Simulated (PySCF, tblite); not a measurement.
Isomers of C6H10N (doublet state), one GFN2-xTB conformer each. Single-point energies are computed at B3LYP/pcH-1 (PySCF, gas phase, no added dispersion term), electronic only. GFN2-xTB treats the open shell by occupation alone, and not every SCF solution was tested for stability.

```
                  SMILES  GFN2-xTB relative energy (kcal/mol)
       C#C[C@@H](CC)[N]C                                  0.5
[H]/N=C\[C@H](C)/C=[C]\C                                  0.0
      CC1=[C][C@H](CN)C1                                  7.6
      CC#C[C@@H](C)C[NH]                                  2.6
```

Conformers: `[CH:1]#[C:2][C@@H:3]([CH2:4][CH3:5])[N:6][CH3:7]` (doublet state) with C2–C3–C4–C5 62°, C2–C3–N6–C7 3°; `[H]/[N:7]=[CH:6]\[C@@H:4](/[CH:3]=[C:2]\[CH3:1])[CH3:5]` (doublet state) with C2–C3–C4–C5 120°, C3–C4–C6–N7 101°; `[CH3:1][C:2]1=[C:3][C@H:4]([CH2:5][NH2:6])[CH2:7]1` (doublet state) with C3–C4–C5–N6 74°, C4–C5–N6–H 59° and -59°; `[CH3:1][C:2]#[C:3][C@@H:4]([CH3:5])[CH2:6][NH:7]` (doublet state) with C3–C4–C6–N7 55°, C4–C6–N7–H -32°.

Q: What does B3LYP/pcH-1 give for the same structures?

A: 
| SMILES | B3LYP/pcH-1 E (Eh) | B3LYP/pcH-1 (kcal/mol) | GFN2-xTB (kcal/mol) | point group |
| --- | --- | --- | --- | --- |
| [H]/N=C\[C@H](C)/C=[C]\C | -289.32108 | 0.0 | 0.0 | C1 |
| CC#C[C@@H](C)C[NH] | -289.31260 | 5.3 | 2.6 | C1 |
| C#C[C@@H](CC)[N]C | -289.30027 | 13.1 | 0.5 | C1 |
| CC1=[C][C@H](CN)C1 | -289.29719 | 15.0 | 7.6 | C1 |

Both levels put the same isomer lowest; measured from each level's own lowest isomer, the values differ by up to 12.6 kcal/mol (C#C[C@@H](CC)[N]C: 0.5 against 13.1). As drawn, the highest has a four-membered ring, which the lowest lacks. Neighbours under 5.0 kcal/mol apart (C#C[C@@H](CC)[N]C and CC1=[C][C@H](CN)C1) can change places with a better method, another conformer or zero-point energy.

Q: What happens when harmonic zero-point energies from GFN2-xTB frequencies are added?

A: 
| SMILES | ZPE (kcal/mol) | electronic (kcal/mol) | with ZPE (kcal/mol) |
| --- | --- | --- | --- |
| [H]/N=C\[C@H](C)/C=[C]\C | 88.7 | 0.0 | 0.0 |
| CC#C[C@@H](C)C[NH] | 88.1 | 5.3 | 4.7 |
| C#C[C@@H](CC)[N]C | 88.1 | 13.1 | 12.5 |
| CC1=[C][C@H](CN)C1 | 90.9 | 15.0 | 17.2 |

The zero-point energies span 2.8 kcal/mol. The order is unchanged.

Q: As an exercise, what shares would exp(−E/RT) give at 2000 K from these electronic energies alone (no entropy, no degeneracies)?

A: RT = 3.974 kcal/mol: [H]/N=C\[C@H](C)/C=[C]\C 75.6 %, CC#C[C@@H](C)C[NH] 19.8 %, C#C[C@@H](CC)[N]C 2.8 %, CC1=[C][C@H](CN)C1 1.7 %.

Wall time of the runs with 17 atoms in the input: PySCF (4 runs), 64 s to 2.4 min each. They ran on one thread of various Arm Neoverse and Intel Xeon processors. Each time covers all that its run computed. The hosts were shared with other jobs, which can slow a run.
